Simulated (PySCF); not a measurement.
Cards and structures have been mixed up. Pair them.

Structures:
1. `C[C@H]([SiH3])C[SiH3]`
2. `[H][In]([H])([H])(<-[NH](C)C)<-[NH](C)C`
3. `C([C@H](C=C)C)(O)=O`
4. `C/C=C\CF`
5. `c1(cc(ccc1)F)C(=O)O`

Card P (geometry PBE0-D3(BJ)/def2-SVP):
* Rotational constants A, B, C: 3.948, 0.621, 0.588 GHz
* Static isotropic polarisability (CAM-B3LYP/def2-SVPD): 117.4 au
* Dipole moment (CAM-B3LYP/def2-SVPD): 0.14 D
* Lowest triplet excitation (Tamm–Dancoff) (TDA CAM-B3LYP/def2-SVPD): 6.14 eV
* Point group: C2
* Strongest line among the 10 lowest singlet transitions (TDDFT CAM-B3LYP/def2-SVPD): S9 at 7.42 eV (167 nm, f = 0.161)

Card Q (geometry PBE0-D3(BJ)/def2-SVP):
- Rotational constants A, B, C: 3.569, 2.080, 1.628 GHz
- Static isotropic polarisability (CAM-B3LYP/def2-SVPD): 68.7 au
- Point group: C1
- Isotropic shieldings of nuclei other than C and H, by class (GIAO KT3/pcSseg-2): -59 (1 O), 116 (1 O) ppm
- 13C chemical shifts (computed TMS as zero) by class (GIAO KT3/pcSseg-2): 170.0 (1 C), 141.9 (1 C), 115.3 (1 C), 49.0 (1 C), 20.8 (1 C) ppm
- Dipole moment (CAM-B3LYP/def2-SVPD): 1.60 D

Card R (geometry PBE0-D3(BJ)/def2-SVP):
* Rotational constants A, B, C: 2.655, 0.938, 0.693 GHz
* Static isotropic polarisability (CAM-B3LYP/def2-SVPD): 87.5 au
* Lowest triplet excitation (Tamm–Dancoff) (TDA CAM-B3LYP/def2-SVPD): 3.78 eV
* Largest of the computed one-bond spin–spin couplings (means over like bonds) (B3LYP/pcJ-1, spin–dipole term left out for some pairs): 19F–13C -316.2, 13C–1H +176.1, 13C–1H +174.4, 13C–1H +170.7, 13C–1H +170.6, 17O–1H -78.2 Hz
* HOMO energy (CAM-B3LYP/def2-SVPD): -8.82 eV
* Dipole moment (CAM-B3LYP/def2-SVPD): 0.64 D

Card S (geometry PBE0-D3(BJ)/def2-SVP):
- Rotational constants A, B, C: 13.457, 2.489, 2.264 GHz
- Static isotropic polarisability (CAM-B3LYP/def2-SVPD): 52.3 au
- Largest of the computed one-bond spin–spin couplings (means over like bonds) (B3LYP/pcJ-1, spin–dipole term left out for some pairs): 19F–13C -229.0, 13C–1H +164.8, 13C–1H +161.3, 13C–1H +152.2 (×2), 13C–1H +133.0 (×3), 13C–13C +77.8, 13C–13C +52.2, 13C–13C +46.2 Hz
- Strongest line among the 10 lowest singlet transitions (TDDFT CAM-B3LYP/def2-SVPD): S2 at 7.22 eV (172 nm, f = 0.322)
- Dipole moment (CAM-B3LYP/def2-SVPD): 2.33 D
- Isotropic shieldings of nuclei other than C and H, by class (GIAO PBE0/pcSseg-1): 419 (1 F) ppm
- HOMO energy (CAM-B3LYP/def2-SVPD): -8.82 eV

Card T (geometry PBE0-D3(BJ)/def2-SVP):
- Rotational constants A, B, C: 5.932, 1.370, 1.188 GHz
- Static isotropic polarisability (CAM-B3LYP/def2-SVPD): 94.4 au
- HOMO energy (CAM-B3LYP/def2-SVPD): -9.10 eV
- Point group: C1
- Lowest singlet excitation (TDDFT CAM-B3LYP/def2-SVPD): 7.19 eV (172 nm, f = 0.001)

Species are written as SMILES; each is one conformer at its optimised geometry, gas phase (atoms past krypton carry core potentials, spin–orbit coupling is left out); the electronic structure was computed with PySCF and density fitting. NMR classes are plain means over equivalent atoms (diastereotopic ones count apart unless rotation or inversion swaps them), as if these changed places fast.

**Question.** Which card belongs to which structure?

**Answer.** P = 2, Q = 3, R = 5, S = 4, T = 1. What ties each card to its structure:
- 1 (card T), C3H12Si2, monoisotopic mass 104.0 u, 5 heavy atoms: an asymmetric top with C = 1.188 GHz; polarisability 94.4 au for 58 electrons.
- 2 (card P), C4H17InN2, monoisotopic mass 208.0 u, 7 heavy atoms: point group C2; an asymmetric top with C = 0.588 GHz, the lowest such constant on the cards; polarisability 117.4 au for 104 electrons, the largest shown; dipole 0.14 D.
- 3 (card Q), C5H8O2, monoisotopic mass 100.1 u, 7 heavy atoms: 5 C in 5 classes; the least shielded carbon (170.0 ppm) is a carboxylic acid carbon; an asymmetric top with C = 1.628 GHz; polarisability 68.7 au for 54 electrons; dipole 1.60 D.
- 4 (card S), C4H7F, monoisotopic mass 74.1 u, 5 heavy atoms: an asymmetric top with C = 2.264 GHz, the highest such constant on the cards; polarisability 52.3 au for 40 electrons, the smallest shown; dipole 2.33 D.
- 5 (card R), C7H5FO2, monoisotopic mass 140.0 u, 10 heavy atoms: an asymmetric top with C = 0.693 GHz; polarisability 87.5 au for 72 electrons; dipole 0.64 D.

Wall times: PBE0/pcSseg-1 NMR shielding (12 atoms), 11 s; B3LYP/pcJ-1 indirect spin-spin coupling (2 runs, 12 to 15 atoms), 19 to 70 s each; PBE0-D3(BJ)/def2-SVP geometry optimisation (5 runs, 12 to 24 atoms), 29 s to 3.7 min each; KT3/pcSseg-2 NMR shielding (15 atoms), 86 s; TDDFT CAM-B3LYP/def2-SVPD (5 runs, 12 to 24 atoms), 33 s to 6.1 min each. They ran on one thread of Arm Neoverse V1 or Arm Neoverse V2 (where recorded). This isn't a like-for-like benchmark. Some hosts were shared with other jobs, which can slow a run.
